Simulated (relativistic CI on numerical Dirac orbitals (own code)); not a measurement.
What each ingredient does to the levels of Hs CV

Base calculation: Dirac-Coulomb-Breit CI, KLI orbitals optimised for each configuration, QED by a radiative potential, unscaled Slater integrals.

Configuration list (outside the closed core 1s2): 2s², 2s2p, 2p², 2p3s, 2p3p, 2s3s, 2s3p, 2s3d, 2s4s, 2s4p, 2s4d, 2s4f, 3s², 3s3p, 3p². Levels of other configurations are missing.

The lowest level and the first level of each name with at least 55 % of one term (blank where a level has no safe partner in the second run):

```
    Level  Base (eV)  Shift (eV)
  2s² ¹S0        0.0         0.0
2s2p ³P°0      316.1        +0.2
2s2p ³P°1      356.0        +0.2
  2p² ³P0      884.5        +1.7
2s2p ³P°2     9742.7        +0.2
2s2p ¹P°1     9901.9        +0.2
  2p² ³P1    10216.2        +1.2
  2p² ¹D2    10226.6        +1.2
  2p² ³P2    19692.6        +0.7
  2p² ¹S0    19810.6        +0.7
 2s3s ³S1    28486.5        -1.2
 2s3s ¹S0    28562.1        -0.8
2s3p ³P°1    28621.1        -0.8
2s3p ³P°0    28630.2        -0.8
```

At this charge energies of transitions that change n are usually good to better than 1 %, and those within a shell (Δn = 0) to a few per cent.

(1) One thing was changed in a second run, which moved the levels as shown. Which?
A. QED terms removed
B. Breit term removed
C. one mean potential for all configurations
D. configuration mixing switched off

Answers

(1) C. One mean potential for all configurations. One potential for all configurations removes the relaxation of the orbitals, which moves whole configurations and changes the integrals a little.

LS names give the leading component of a level, which can be under half, so a name can repeat, a term be missing and a line seem to break the LS rules.

Of two timed runs behind this, the shorter took 0.58 s of wall time and the longer 0.67 s, on one thread (processor not recorded).
